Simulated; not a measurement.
Mn4+, 21 electrons, occupied as [Ar] 3d3. Calculated with a radial shooting solver on a logarithmic mesh with Libxc functionals: Dirac Kohn-Sham, PBEsol, spin-unpolarised, spherical densities, finite nucleus; open shells are shared between the two j in proportion to 2j + 1; Fermi nuclear charge, rms radius 3.7057 fm.

Unscreened Slater integrals over Kohn-Sham orbitals (hartree). Large and small components are both included. Empty in this configuration: 4s1/2.

| integral | value |
|---|---|
| F0(3d5/2,3d5/2) | 0.94572 |
| F2(3d5/2,3d5/2) | 0.45149 |
| F4(3d5/2,3d5/2) | 0.28377 |
| F0(3d5/2,3d3/2) | 0.94699 |
| F2(3d5/2,3d3/2) | 0.45201 |
| G2(3d5/2,3d3/2) | 0.45166 |
| G4(3d5/2,3d3/2) | 0.28387 |
| F0(3d5/2,3p3/2) | 0.98392 |
| F2(3d5/2,3p3/2) | 0.47524 |
| G1(3d5/2,3p3/2) | 0.58542 |
| G3(3d5/2,3p3/2) | 0.35944 |
| F0(3d5/2,3p1/2) | 0.98814 |
| G3(3d5/2,3p1/2) | 0.36102 |
| F0(3d5/2,4s1/2) | 0.51889 |
| G2(3d5/2,4s1/2) | 0.062311 |
| F0(3d3/2,3d3/2) | 0.94825 |
| F2(3d3/2,3d3/2) | 0.45252 |
| F0(3d3/2,3p3/2) | 0.98527 |
| F2(3d3/2,3p3/2) | 0.47575 |
| G1(3d3/2,3p3/2) | 0.58573 |
| G3(3d3/2,3p3/2) | 0.35965 |
| F0(3d3/2,3p1/2) | 0.98951 |
| G1(3d3/2,3p1/2) | 0.58936 |
| F0(3d3/2,4s1/2) | 0.51910 |
| G2(3d3/2,4s1/2) | 0.062030 |
| F0(3p3/2,3p3/2) | 1.0328 |
| F2(3p3/2,3p3/2) | 0.51980 |
| F0(3p3/2,3p1/2) | 1.0374 |
| G2(3p3/2,3p1/2) | 0.52167 |
| F0(3p3/2,4s1/2) | 0.52629 |
| G1(3p3/2,4s1/2) | 0.044203 |
| F0(3p1/2,3p1/2) | 1.0421 |
| F0(3p1/2,4s1/2) | 0.52691 |
| G1(3p1/2,4s1/2) | 0.043938 |
| F0(4s1/2,4s1/2) | 0.41807 |

Cost: the run behind this took 0.13 s of wall time on one thread of Intel Xeon Platinum 8259CL. The host was shared with other jobs.
